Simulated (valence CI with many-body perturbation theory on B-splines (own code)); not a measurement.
Lu⁵⁶⁺: what the settings do

Calculated by configuration interaction combined with many-body perturbation theory (CI+MBPT): five valence electrons over a frozen Dirac-Fock core [Ne], a basis of 6 s, 6 p, 5 d, 3 f, 1 g functions for each j, with the one-electron correlation potential Σ1 (screened to all orders), the two-electron term Σ2, the three-electron term Σ3, Breit, model QED; selected single and double excitations, second order for the rest, scaled by the run's own slope (own B-spline code, finite nucleus).

No measured spectrum was set against this ion. As an estimate, large intervals hold to a few tenths of a per cent, small ones and those within an open d or f shell to about a per cent. Among the levels kept, up to 680 cm⁻¹ of a level comes from second order outside the variational space, and about a tenth of that is noise between levels of different J, which matters for small intervals.

The reference run has the lowest level (3s^2 3p1/2^2 3p3/2) J=3/2 and an ionisation energy of 5527.37 eV. Its largest variational space holds 10000 state functions.

Levels are named by their leading jj configuration (3d3/2^4 stands for four electrons in 3d with j = 3/2), which in mixed levels can hold well under half, so a name can repeat and another be missing. Letters in brackets count levels of one name in rising energy.

Changed runs:
A. size limit of the variational space 10000 → 3000; second order for the rest on → off; scale of Σ1 1 → 0.8
B. size limit of the variational space 10000 → 6000; three-electron term on → off
C. scale of Σ1 1 → 0; scale of Σ2 1 → 0; three-electron term on → off
D. scale of Σ2 1 → 3 (bad on purpose)

Excitation energies of the reference run in cm⁻¹, and shifts in cm⁻¹:

```tsv
Level	Reference	A	B	C	D
(3s^2 3p1/2^2 3d3/2) J=3/2	1756010	+1723	+1109	+5450	-4754
(3s^2 3p1/2 3p3/2^2) J=3/2	2244130	+91	-201	-2902	+2753
(3s^2 3p1/2 3p3/2^2) J=5/2	2335370	-1.5	+27	-2373	+2146
(3s^2 3p1/2^2 3d5/2) J=5/2	2393390	+1659	+1560	+5919	-7139
(3s^2 3p1/2 3p3/2^2) J=1/2	2452610	-796	+274	-1754	+1384
(3s 3p1/2^2 3p3/2^2) J=5/2	3561440	+2315	-938	-372	+377
(3s 3p1/2^2 3p3/2^2) J=3/2	3792010	+2090	-574	+1549	-2872
(3s 3p1/2^2 3p3/2^2) J=1/2	3803060	+530	-577	+1051	-1839
(3s^2 3p1/2 3p3/2 3d3/2) J=5/2 [a]	3981920	+2812	+651	+2318	-2051
(3s^2 3p1/2 3p3/2 3d3/2) J=1/2 [a]	4006140	+583	+689	+2404	-2175
(3s^2 3p1/2 3p3/2 3d3/2) J=3/2 [a]	4006900	+2230	+693	+2830	-2991
(3s^2 3p1/2 3p3/2 3d3/2) J=7/2	4076460	+2154	+1011	+2679	-2097
Ionisation energy (eV)	5527.37	-0.31	+0.47	-0.59	+0.23
```

Cost: 5 timed runs behind this took 10 to 22 s of wall time each (median 21 s), on one thread of AMD EPYC 7R13 (Zen 3). The hosts were shared with other jobs, which can slow a run.
